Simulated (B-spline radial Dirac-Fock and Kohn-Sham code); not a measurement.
**Compton profile of Am⁺**

System: Am⁺, 1s2 2s2 2p6 3s2 3p6 3d10 4s2 4p6 4d10 4f14 5s2 5p6 5d10 5f5 6s2 6p6 6d2 7s1 (not the ground configuration).

Method: the impulse approximation on Dirac-Fock orbitals of the configuration average with a finite nucleus. Computed with a radial atomic solver. pz is in atomic units of momentum; subshell profiles are per electron, for a selection of subshells; open shells are spread over both j values by their weights.

| pz | J total | J 3s1/2 | J 4d3/2 | J 6s1/2 | J 7s1/2 |
| --- | --- | --- | --- | --- | --- |
| 0 | 11.92 | 0.0557 | 0.0559 | 0.518 | 1.49 |
| 0.1 | 11.77 | 0.0556 | 0.0559 | 0.510 | 1.35 |
| 0.2 | 11.37 | 0.0556 | 0.0559 | 0.489 | 1.01 |
| 0.3 | 10.90 | 0.0556 | 0.0559 | 0.456 | 0.630 |
| 0.4 | 10.45 | 0.0555 | 0.0559 | 0.414 | 0.336 |
| 0.5 | 10.06 | 0.0554 | 0.0559 | 0.366 | 0.169 |
| 0.6 | 9.702 | 0.0554 | 0.0559 | 0.316 | 0.0993 |
| 0.8 | 8.934 | 0.0551 | 0.0559 | 0.219 | 0.0795 |
| 1 | 8.100 | 0.0548 | 0.0559 | 0.141 | 0.0710 |
| 1.2 | 7.319 | 0.0545 | 0.0559 | 0.0892 | 0.0483 |
| 1.4 | 6.675 | 0.0540 | 0.0559 | 0.0604 | 0.0270 |
| 1.6 | 6.178 | 0.0535 | 0.0559 | 0.0480 | 0.0140 |
| 1.8 | 5.794 | 0.0530 | 0.0558 | 0.0446 | 0.00802 |
| 2 | 5.480 | 0.0524 | 0.0558 | 0.0443 | 0.00602 |
| 2.5 | 4.808 | 0.0506 | 0.0556 | 0.0398 | 0.00556 |
| 3 | 4.161 | 0.0486 | 0.0553 | 0.0271 | 0.00428 |
| 4 | 3.080 | 0.0437 | 0.0533 | 0.00814 | 0.00125 |
| 5 | 2.451 | 0.0382 | 0.0493 | 0.00523 | 0.000626 |
| 7 | 1.817 | 0.0269 | 0.0353 | 0.00337 | 0.000426 |
| 10 | 1.139 | 0.0135 | 0.0140 | 0.000683 | 8.20e-05 |
| 15 | 0.5656 | 0.00491 | 0.00264 | 0.000406 | 4.86e-05 |
| 20 | 0.3252 | 0.00426 | 0.00223 | 8.81e-05 | 1.05e-05 |
| 30 | 0.1322 | 0.00258 | 0.00111 | 5.20e-05 | 6.12e-06 |
| 40 | 0.06405 | 0.000747 | 0.000334 | 1.74e-05 | 2.06e-06 |
| 60 | 0.02119 | 0.000134 | 3.12e-05 | 1.94e-06 | < 1e-6 |
| 100 | 0.005119 | 9.06e-05 | < 1e-6 | 1.31e-06 | < 1e-6 |

J(0) = 11.92. The 6p3/2 subshell gives the largest part, 14 %.

Mean momentum ⟨p⟩ by subshell (a.u.): 1s1/2 119, 2s1/2 42.1, 2p1/2 54.4, 2p3/2 42.9, 3s1/2 20.7, 3p1/2 24.7, 3p3/2 21.2, 3d3/2 25.5, 3d5/2 24.5, 4s1/2 11.1, 4p1/2 12.5, 4p3/2 11.1, 4d3/2 12.5, 4d5/2 12.1, 4f5/2 13.3, 4f7/2 13.1, 5s1/2 5.62, 5p1/2 6.06, 5p3/2 5.40, 5d3/2 5.51, 5d5/2 5.31, 5f5/2 4.28, 5f7/2 4.18, 6s1/2 2.42, 6p1/2 2.46, 6p3/2 2.09, 6d3/2 1.55, 6d5/2 1.47, 7s1/2 0.754.
